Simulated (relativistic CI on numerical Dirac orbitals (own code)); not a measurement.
Cm⁶⁷⁺: sensitivity of the levels to the model

Base calculation: Dirac-Coulomb-Breit CI, separate exchange-only KLI orbitals for each configuration, model QED (radiative potential, 1s self-energy scaled to tabulated hydrogen-like ionisation energies), unscaled Slater integrals.

Configurations in the expansion (outside the closed core [Ar]): 3d10.4s, 3d10.4p, 3d10.4d, 3d10.4f, 3d10.5s, 3d10.5p, 3d10.5d, 3d10.5f, 3d10.5g, 3d9.4p2, 3d9.4s2, 3d8.4s.4p2, 3d10.6s, 3d9.4p.4d, 3d10.6p, 3d10.6d. Levels of other configurations are missing.

The lowest level and the first level of each name with at least 55 % of one term (blank where a level has no safe partner in the second run):

```
          Level  Base (eV)  Shift (eV)
 3d10.4s 2S_1/2       0.00        0.00
3d10.4p 2P°_1/2     158.60       +0.07
3d10.4p 2P°_3/2     565.98       +0.07
 3d10.4d 2D_3/2     792.29       -0.03
 3d10.4d 2D_5/2     874.34       -0.03
3d10.4f 2F°_5/2    1109.87       -0.32
3d10.4f 2F°_7/2    1134.84       -0.32
 3d10.5s 2S_1/2    2067.10       -0.42
3d10.5p 2P°_1/2    2144.83       -0.37
3d10.5p 2P°_3/2    2339.13       -0.39
 3d10.5d 2D_3/2    2448.64       -0.43
 3d10.5d 2D_5/2    2489.00       -0.43
3d10.5f 2F°_5/2    2594.71       -0.54
3d10.5f 2F°_7/2    2608.61       -0.55
 3d10.5g 2G_7/2    2666.80       -0.72
 3d10.5g 2G_9/2    2673.03       -0.71
 3d9.4s2 2D_5/2    2934.32       -0.64
 3d10.6s 2S_1/2    3106.98       -0.50
3d10.6p 2P°_1/2    3150.34       -0.44
 3d9.4s2 2D_3/2    3164.46       -0.17
3d10.6p 2P°_3/2    3258.10       -0.49
 3d10.6d 2D_3/2    3319.23       -0.50
```

At this charge energies of transitions that change n are usually good to better than 1 %, and those within a shell (Δn = 0) to a few per cent.

(1) One thing was changed in a second run, which moved the levels as shown. Which?
A. QED terms removed
B. configuration mixing switched off
C. Breit term removed
D. one mean potential for all configurations

## Answers

(1) D. One mean potential for all configurations. One potential for all configurations removes the relaxation of the orbitals, which moves whole configurations and changes the integrals a little.

LS names give the leading component of a level, which can be under half, so a name can repeat, a term be missing and a line seem to break the LS rules.

Run times: of two timed runs behind this, the shorter took 0.35 s of wall time and the longer 0.58 s, on one thread (processor not recorded).
